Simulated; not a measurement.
A set of 12 reactions (substitution), with CCSD(T)/CBS values in kJ/mol:

```csv
reaction,ΔE
`CC[SiH](O)P` + `CC(=N)N` → `C/N=C(\C)N` + `C[SiH](O)P`,15.0
`OCCO[SiH3]` + `O[SiH3]` → `OCO[SiH3]` + `CO[SiH3]`,44.6
`CCNCC` + `C[SiH2]O` → `CO[SiH2]C` + `CCNC`,59.1
`C[Si](O)([AlH2])S` + `[OH][Cd][Cl]` → `C[O][Cd][Cl]` + `O[SiH]([AlH2])S`,120.5
`C#C[SiH](OC)OC` + `CN[SiH2]F` → `C#CN(C)[SiH2]F` + `CO[SiH2]OC`,96.5
`O[CH](Cl)[GeH3]` + HBr → `Cl[CH]([GeH3])Br` + H₂O,-21.9
`O=Cc1ccco1` + `OCO` → `O=COCO` + `c1ccoc1`,-30.3
`[SiH3][AlH][CH2]CCl` + `[SiH3][TeH]` → `[SiH3][Te]CCl` + `[CH3][AlH][SiH3]`,3.9
`C=C[SiH](Cl)S[SiH2]Cl` + `O[SiH2][SiH3]` → `C=CO[SiH2][SiH3]` + `Cl[SiH2]S[SiH2]Cl`,79.7
`N=C[SiH](N)N` + `CC[SeH]` → `CC[Se]C=N` + `N[SiH2]N`,13.3
`C[SiH](Cl)N=C=O` + `N=C(O)F` → `C/N=C(/O)F` + `O=C=N[SiH2]Cl`,86.3
`C[SiH](C)[SiH2]Cl` + `CCNC` → `CCN(C)C` + `C[SiH2][SiH2]Cl`,62.1
```

Gas-phase electronic energies from the program, PBE0-D4/def2-TZVP geometries. CCSD(T)/CBS adds triple-zeta CCSD(T) − MP2 to the extrapolated MP2 energy (def2 sets, frozen cores). This one scheme is used for every species. Double bonds are as drawn, so ΔE can hold a change between cis and trans. DFT in def2-TZVPP. B3LYP here is the variant with VWN-RPA as its local correlation; programs differ in this. def2 core potentials past Kr. For Br, Cd, Ge, Se, Te outer-core shells are correlated without core-valence functions, which leaves a few kJ/mol of doubt a bond. Scalar relativity is left out up to krypton. Each species was taken in one conformer, which may not be the lowest. Close contacts that the SMILES don't draw, and that count in the energies: S···Al 2.50 Å in `C[Si](O)([AlH2])S`; S···Al 2.49 Å in `O[SiH]([AlH2])S`.

Problem. Give the mean, mean absolute and largest difference (level minus CCSD(T)/CBS, kJ/mol) for: PBE-D4, r2SCAN-D4, B3LYP-D4, ωB97M-V, B2PLYP, PBE, r2SCAN, PBE0, CCSD/def2-TZVPP, CCSD(T)/def2-TZVPP, HF/def2-QZVPP, MP2/def2-QZVPP, SCS-MP2/def2-QZVPP, HF/CBS(def2). (Best estimate.)

Solution. The calculation gave: 
| level | mean | mean absolute | largest |
| --- | --- | --- | --- |
| PBE-D4 | -4.0 | 7.2 | -18.6 |
| r2SCAN-D4 | -1.8 | 6.1 | 15.1 |
| B3LYP-D4 | -3.6 | 6.9 | 13.1 |
| ωB97M-V | -0.2 | 4.5 | 12.3 |
| B2PLYP | -3.2 | 5.6 | 10.9 |
| PBE | -4.9 | 8.8 | -18.6 |
| r2SCAN | -2.2 | 6.4 | 15.7 |
| PBE0 | -2.5 | 6.7 | -15.1 |
| CCSD/def2-TZVPP | -0.8 | 4.0 | 8.7 |
| CCSD(T)/def2-TZVPP | -1.2 | 3.1 | 6.4 |
| HF/def2-QZVPP | -3.7 | 11.6 | 23.1 |
| MP2/def2-QZVPP | 0.3 | 4.0 | -8.5 |
| SCS-MP2/def2-QZVPP | -1.6 | 2.0 | -3.9 |
| HF/CBS(def2) | -3.7 | 11.6 | 23.1 |

The largest T1 diagnostic in the set is 0.016, for `C[O][Cd][Cl]` (customary mark 0.02).

CCSD(T)/CBS is a level of theory with its own doubt, and the functionals carry their triple-zeta basis error, so these figures describe this set and don't rank the functionals.

Wall times of runs on species here (2 to 16 atoms): PBE-D4/def2-TZVPP single point (47 runs), 0.25 to 9.5 s each on 2 to 4 threads, plus one NVIDIA H100 GPU for 3 of the runs; B3LYP-D4/def2-TZVPP single point (47 runs), 0.25 to 15 s each on 2 to 4 threads, plus one NVIDIA H100 GPU for 3 of the runs; B97M-V/def2-TZVPP single point (34 runs), 0.55 to 20 s each on 2 to 4 threads; CCSD(T)/def2-QZVPP single point (7 runs), 1.4 to 33 s each on 2 threads, plus one NVIDIA H100 GPU for 5 of the runs; PBE0-D4/def2-TZVP relaxation (47 runs), 0.8 to 85 s each on 2 to 4 threads, plus one NVIDIA H100 GPU for 5 of the runs; PBE0-D4/def2-TZVP vibrational analysis (34 runs), 0.8 s to 7.8 min each on 2 to 4 threads, plus one NVIDIA H100 GPU for one of the runs. They ran on various AMD EPYC, Arm Neoverse and Intel Xeon processors (where recorded). Some hosts and some GPUs were shared, so the times are rough. The program was a development build.
